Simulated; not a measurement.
Ta4+, configuration [Xe] 4f14 5d1. Method: scalar-relativistic Kohn-Sham, BLYP, spin-unpolarised, spherical densities, point nucleus; computed with a radial shooting solver on a logarithmic mesh with Libxc functionals.

Normalised radial functions P(r) = r R(r), r in bohr:

r	4s	4f	5d
0.002888	0.3100	0.0000	0.0001
0.003852	0.3626	0.0000	0.0002
0.005138	0.4102	0.0000	0.0004
0.006853	0.4418	0.0000	0.0009
0.00914	0.4405	0.0001	0.0019
0.01209	0.3870	0.0002	0.0040
0.01613	0.2556	0.0004	0.0084
0.02151	0.0336	0.0012	0.0170
0.02869	-0.2617	0.0034	0.0332
0.03827	-0.5555	0.0090	0.0615
0.05104	-0.7022	0.0228	0.1062
0.06753	-0.5383	0.0535	0.1642
0.09007	0.0101	0.1199	0.2246
0.1201	0.7161	0.2462	0.2490
0.1602	1.0281	0.4546	0.1853
0.2137	0.4655	0.7400	0.0056
0.285	-0.7474	1.0405	-0.2330
0.3802	-1.6616	1.2426	-0.3763
0.503	-1.6096	1.2491	-0.2827
0.6709	-0.9176	1.0616	0.0527
0.8948	-0.3125	0.7668	0.4717
1.193	-0.0597	0.4684	0.7713
1.592	-0.0056	0.2356	0.8259
2.123	-0.0002	0.0926	0.6479
2.809	0.0000	0.0272	0.3748
3.747	0.0000	0.0049	0.1415
4.997	0.0000	0.0004	0.0305

4s: eigenvalue -582.61 eV, 3 radial nodes at r = 0.0223, 0.0897, 0.241 bohr, <r> = 0.459 bohr, 90 % of the charge inside 0.659 bohr. 4f: eigenvalue -66.773 eV, 0 radial nodes, <r> = 0.635 bohr, 90 % of the charge inside 1.06 bohr. 5d: eigenvalue -41.146 eV, 2 radial nodes at r = 0.215, 0.646 bohr, <r> = 1.75 bohr, 90 % of the charge inside 2.62 bohr.

The calculation behind this took 0.16 s of wall time on one thread (processor not recorded).
